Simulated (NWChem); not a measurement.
System: GaH5S; SMILES of its parts S.[GaH3]

Here is an NWChem input.

```
start job
memory heap 200 mb stack 900 mb global 1100 mb
geometry units angstroms noautoz
  Ga     0.001444    -0.994387    -0.000168
  H      1.382750    -1.150782     0.750863
  H     -1.348941    -1.149151     0.805219
  H     -0.029832    -1.124062    -1.577902
  S      0.007515     1.683226     0.062811
  H      0.982815     1.882937    -0.847997
  H     -0.978479     1.889474    -0.834933
end
basis spherical
  Ga library def2-tzvp
  H library def2-tzvp
  S library def2-tzvp
end
dft
  xc b3lyp
  iterations 150
  vectors input atomic output neutral.movecs
end
task dft energy
charge 1
dft
  odft
  mult 2
  vectors input atomic output cation.movecs
end
task dft energy
```

Coordinates come from a B3LYP/6-31G* (spherical d) optimisation. B3LYP is NWChem's, with the RPA form of VWN correlation.

Ions are spin-unrestricted doublets at the neutral geometry; other ion states weren't tried.

**Question.** Give the results of this calculation. (B3LYP/def2-TZVP, vertical spin-unrestricted ions.) Quantities: vertical ionisation energy, ΔSCF (eV); −ε(HOMO) (eV).

**Answer.** 
* **vertical ionisation energy, ΔSCF (eV)**: 10.21
* **−ε(HOMO) (eV)**: 7.71
